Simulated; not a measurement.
Cost and result for the atomization energy of `BC[SiH2]N=C=C` (14 atoms, 13 bonds).

```xyz
14

B    -1.4954    0.4239   -1.8042
C    -0.1735    1.1649   -1.5346
Si    0.1248    1.1191    0.3163
N    -0.1676   -0.5040    0.8762
C     0.5016   -1.3413    1.4307
C     1.1828   -2.2846    2.0307
H    -1.5022   -0.7124   -2.1765
H    -2.5422    0.9703   -1.6005
H     0.7100    0.7334   -2.0119
H    -0.2260    2.2414   -1.7391
H    -0.8500    1.9808    1.0248
H     1.5113    1.5612    0.6296
H     1.1889   -2.3457    3.1099
H     1.7374   -3.0071    1.4486
```

Total charge 0; spin multiplicity 1. The geometry is a stationary point of PBE0-D4/def2-TZVP. It is one conformer, not always the lowest. Program: an electronic-structure code. All runs use 4 threads of an Arm Neoverse V1 on a shared host. Times are those of one run each, without the atoms' runs, and a repeat can differ threefold. Electronic energies, without spin–orbit coupling; frozen cores. CCSD(T)/CBS adds CCSD(T) − MP2 in def2-TZVPP to the MP2 limit, and its time is that of the two runs behind it. T1 = 0.013. B3LYP takes the VWN-RPA correlation (the form of Gaussian; ORCA's B3LYP/G).

CCSD(T)/CBS is a level of theory with its own doubt, some kJ/mol a heavy atom from the limit and from the frozen cores, so smaller differences don't rank the functionals.

| level | functions | wall time | atomization (kcal/mol) | difference from CCSD(T)/CBS | per bond |
| --- | --- | --- | --- | --- | --- |
| PBE-D4/def2-TZVPP (with forces) | 309 | 3.8 s | 1325.0 | 35.7 | 2.7 |
| PBE0-D4/def2-TZVPP | 309 | 4.4 s | 1303.2 | 13.9 | 1.1 |
| r2SCAN-D4/def2-TZVPP (with forces) | 309 | 6.5 s | 1302.0 | 12.7 | 1.0 |
| B3LYP-D4/def2-TZVPP (with forces) | 309 | 7.5 s | 1303.0 | 13.7 | 1.0 |
| B2PLYP/def2-TZVPP | 309 | 8.5 s | 1286.4 | -2.9 | -0.2 |
| ωB97X-V/def2-TZVPP | 309 | 11 s | 1299.3 | 10.0 | 0.8 |
| ωB97M-V/def2-TZVPP (with forces) | 309 | 17 s | 1301.2 | 11.9 | 0.9 |
| MP2/def2-QZVPP | 595 | 41 s | 1297.1 | 7.8 | 0.6 |
| CCSD(T)/def2-TZVPP | 309 | 19 min | 1257.4 | -31.9 | -2.5 |
| CCSD(T)/CBS(def2) | – | 20 min | 1289.3 | 0.0 | 0.0 |

In def2-TZVPP, CCSD(T) changes the Hartree–Fock value by +298.3 kcal/mol (the triples alone add +19.4 kcal/mol) and MP2 changes it by +319.0 kcal/mol; breaking electron pairs costs correlation energy, which Hartree–Fock lacks. The D4 term adds +11.3 kcal/mol with B3LYP and +6.0 kcal/mol with PBE0; it sums over pairs of atoms, weighted by their polarisabilities, and B3LYP, whose exchange is more repulsive, gets the larger term. From PBE to PBE0 (25 % exact exchange), in def2-TZVPP and without D4, the atomization energy moves by −20.7 kcal/mol: exact exchange takes away binding that semilocal exchange gives to molecules.
